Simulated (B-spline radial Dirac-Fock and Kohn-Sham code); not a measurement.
# Ionisation of each subshell: No¹⁵⁺

System: the No¹⁵⁺ ion, [Xe] 4f14 5d10 5f7 6s2; nuclear rms radius 5.8989 fm (A = 259).

Input of the calculation (task.json; shells as n, l, electrons):

```json
{"items": [{
  "Z": 102,
  "q": 15,
  "cfg": [[1, 0, 2], [2, 0, 2], [2, 1, 6], [3, 0, 2], [3, 1, 6], [3, 2, 10], [4, 0, 2], [4, 1, 6], [4, 2, 10], [4, 3, 14], [5, 0, 2], [5, 1, 6], [5, 2, 10], [5, 3, 7], [6, 0, 2]],
  "A": 259,
  "rrms": 5.8989,
  "do": ["binding"]
}]}
```

Command: `python xray_run.py task.json out`

Method: multi-electron Dirac-Fock with separately optimised hole states, Breit and Lamb-shift corrections added in first order. Computed with a radial finite-basis atomic code. Correlation and solid-state effects are left out. Energies are counted from the vacuum level.

All terms are in eV, carry their sign (relaxation lowers the binding energy) and add up to the binding energy; ⟨r⟩ is the mean radius of the orbital in the initial state.

| subshell | −ε (Koopmans) | relaxation | Breit | self-energy | vacuum polarisation | binding energy | ⟨r⟩ (bohr) |
| --- | --- | --- | --- | --- | --- | --- | --- |
| K | 150691.6 | -109.32 | -693.33 | -527.34 | 155.25 | 149516.9 | 0.012 |
| L1 | 29767.5 | -62.81 | -91.30 | -93.10 | 27.00 | 29547.3 | 0.048 |
| L2 | 28802.3 | -69.57 | -151.59 | -13.65 | 4.68 | 28572.2 | 0.038 |
| L3 | 22310.4 | -60.97 | -73.43 | -8.67 | -0.75 | 22166.6 | 0.050 |
| M1 | 8068.8 | -33.70 | -19.01 | -21.86 | 6.43 | 8000.6 | 0.125 |
| M2 | 7624.9 | -35.64 | -31.77 | -3.81 | 1.24 | 7554.9 | 0.117 |
| M3 | 6076.0 | -30.95 | -14.44 | -2.42 | -0.24 | 6028.0 | 0.138 |
| M4 | 5394.4 | -35.07 | -13.52 | 1.24 | -0.27 | 5346.8 | 0.118 |
| M5 | 5103.6 | -33.62 | -9.03 | 0.54 | -0.25 | 5061.2 | 0.124 |
| N1 | 2439.1 | -13.95 | -4.76 | -6.05 | 1.79 | 2416.1 | 0.270 |
| N2 | 2230.7 | -14.27 | -8.01 | -0.94 | 0.33 | 2207.8 | 0.267 |
| N3 | 1801.1 | -11.92 | -3.14 | -0.58 | -0.09 | 1785.4 | 0.305 |
| N4 | 1475.6 | -12.42 | -2.57 | 0.39 | -0.09 | 1460.9 | 0.298 |
| N5 | 1399.8 | -11.77 | -1.44 | 0.21 | -0.08 | 1386.7 | 0.309 |
| N6 | 970.7 | -13.07 | -0.40 | 0.38 | -0.07 | 957.5 | 0.291 |
| N7 | 949.7 | -12.72 | 0.12 | 0.30 | -0.07 | 937.3 | 0.296 |
| O1 | 804.2 | -3.97 | -1.26 | -1.65 | 0.49 | 797.8 | 0.546 |
| O2 | 713.9 | -3.82 | -2.04 | -0.22 | 0.08 | 707.9 | 0.561 |
| O3 | 599.1 | -2.85 | -0.72 | -0.12 | -0.03 | 595.3 | 0.634 |
| O4 | 463.3 | -2.49 | -0.49 | 0.12 | -0.03 | 460.4 | 0.677 |
| O5 | 445.5 | -2.25 | -0.23 | 0.07 | -0.03 | 443.0 | 0.701 |
| O6,7 | 289.5 | -1.48 | 0.07 | 0.08 | -0.02 | 288.2 | 0.825 |
| P1 | 323.9 | -0.59 | -0.37 | -0.49 | 0.15 | 322.6 | 1.058 |

For the deepest level, K (1s), the Breit terms make up -0.464 % of the binding energy, QED -0.249 % and orbital relaxation -0.073 %.

Spin-orbit splittings: 2p 6405.6 eV, 3p 1526.9 eV, 3d 285.5 eV, 4p 422.4 eV, 4d 74.17 eV, 4f 20.23 eV, 5p 112.6 eV, 5d 17.35 eV.

Going to the tabulated ground configuration of the next ion removes an electron from O6,7 (5f), computed at 288.2 eV. NIST lists 312 ± 16 eV as the ionisation energy of this species (theoretical), +23.84 eV from the computed value. Where a p, d or f shell is open in either ion the computed value averages over both j values and all terms, while the table refers to the lowest levels; that difference holds spin-orbit splitting (largest in heavy or highly charged ions), term energies where several electrons share open shells, and correlation, and it can reach 10 % or more.
